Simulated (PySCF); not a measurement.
An unknown is described by computed data only.

Formula: C6H12O.

| Item | Value |
| --- | --- |
| Valence photoelectron | vertical ionisation energy: 9.44 eV [ΔSCF wB97X-D/def2-SVPD] |
| Dipole | 2.77 D [wB97X-D/def2-SVPD] |
| UV, strongest line | among the 10 lowest singlet transitions: S10 at 9.11 eV (136 nm, f = 0.072) [TDDFT wB97X-D/def2-SVPD] |
| 1H NMR | chemical shifts (computed TMS as zero) by class: 2.08 (1 H), 2.06 (3 H), 1.99 (2 H), 0.83 (6 H) ppm [GIAO PBE0/pcSseg-1] |
| 13C NMR | chemical shifts (computed TMS as zero) by class: 210.2 (1 C), 53.2 (1 C), 31.7 (1 C), 23.9 (1 C), 23.2 (2 C) ppm [GIAO PBE0/pcSseg-1] |
| UV, first state | lowest singlet excitation: 4.52 eV (274 nm, f = 0.000) [TDDFT wB97X-D/def2-SVPD] |
| NMR, other nuclei | isotropic shieldings of nuclei other than C and H, by class: -340 (1 O) ppm [GIAO PBE0/pcSseg-1] |
| Rotational structure | rotational constants A, B, C: 4.761, 1.498, 1.339 GHz [PBE0-D3(BJ)/def2-SVP] |
| Polarisability | 76.6 au [wB97X-D/def2-SVPD] |

Gas-phase values; electronic properties from PySCF, density fitting. Levels stand in brackets. Geometry: PBE0-D3(BJ)/def2-SVP, one conformer, isolated molecule. NMR classes are plain means over equivalent atoms (diastereotopic ones count apart unless rotation or inversion swaps them), as if these changed places fast.

**Question.** Propose a structure and show how it fits.

**Answer.** Numbering: `[CH3:1][C:2](=[O:3])[CH2:4][CH:5]([CH3:6])[CH3:7]`. Its formula, C6H12O, gives 1 degree of unsaturation: 0 rings and 1 π bond in the structure found. 6 carbons fall into 5 classes; from least to most shielded: ketone carbonyl carbon [C2] (210.2 ppm), sp3 carbon next to a carbonyl [C4] (53.2 ppm), methyl carbon next to a carbonyl [C1] (31.7 ppm), sp3 CH carbon [C5] (23.9 ppm), methyl carbon [C6/C7] (23.2 ppm, 2 C, up to 2.3 ppm apart in this geometry). Hydrogen classes from least to most shielded: 1 H on an sp3 CH carbon, C5 (2.08 ppm), 3 H on a methyl carbon next to a carbonyl, C1 (2.06 ppm), 2 H on an sp3 carbon next to a carbonyl, C4 (1.99 ppm), 6 H on 2 methyl carbons, C6/C7 (0.83 ppm, a mean of values up to 1.2 ppm apart in this geometry). The other shieldings belong to: -340 ppm, ketone oxygen [O3]. The first electron is taken from the HOMO, whose largest Löwdin shares are 0.59 on the ketone oxygen, 0.12 on the ketone carbonyl carbon, 0.11 on the sp3 carbon next to a carbonyl and 0.10 on the methyl carbon next to a carbonyl. The optimised geometry has point group C1 and is an asymmetric top. Structure: `CC(CC(=O)C)C` (4-methyl-2-pentanone). Computed isomers that give other values at the same levels: `C=C(CCC)OC` (rotational constant A: 5.343 GHz; this holds for the one conformer computed); `OC1CCCCC1` (rotational constant A: 4.309 GHz; this holds for the one conformer computed); `C1CCCOCC1` (13C chemical shifts (computed TMS as zero) by class: 68.6 (2 C), 33.5 (2 C), 29.8 (2 C) ppm). The assignments are read from this structure; whether some other isomer fits the data as well wasn't checked.

Conformer computed: `[CH3:1][C:2](=[O:3])[CH2:4][CH:5]([CH3:6])[CH3:7]`: C1–C2–C4–C5 -165°, C2–C4–C5–C6 69°.

Wall times with 19 atoms in the input: PBE0/pcSseg-1 NMR shielding (2 runs), 18 to 21 s each; PBE0-D3(BJ)/def2-SVP geometry optimisation (3 runs), 42 s to 2.2 min each; TDDFT wB97X-D/def2-SVPD, 1.8 min. They ran on one thread (processor not recorded). Each time covers all that its run computed.
